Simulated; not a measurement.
Results of a calculation; reference values are marked as such.
All-electron atom: Li III in 2s1 (not the ground configuration).

Code: a radial shooting solver on a logarithmic mesh with Libxc functionals. Model: non-relativistic Kohn-Sham, PBEsol, spin-polarised, spherical densities, point nucleus; open shells are filled with parallel spins first.

Energy parts (Ry):
total: -2.28141
kinetic: 2.26933
electron-nucleus: -4.51953
Hartree: 0.45818
exchange-correlation: -0.48939

Orbitals (lengths in bohr, moments of r in powers of bohr):
| orbital | occ. | eigenvalue (Ry) | <r^4> |
|---|---|---|---|
| 1s up | 0 | -8.82871 | 0.2488 |
| 2s up | 1 | -1.96410 | 33.20 |
| 2p up | 0 | -1.87756 | 22.69 |

The highest occupied level is 2s up at -26.723 eV. The configuration is held as typed, so some empty levels lie below it. Summed over all electrons, <r^2> = 4.512 bohr^2, which gives a Langevin (diamagnetic) susceptibility term of -3.57 x 10^-6 cm^3/mol. Spin moment in Bohr magnetons: 1. Virial ratio -V/T = 2.00533. The spin density at the nucleus is 1.094 e/bohr^3 (2s 1.094), a Fermi contact field of 57.4 T.

Time and hardware: the run behind this took 0.04 s of wall time on one thread (processor not recorded).
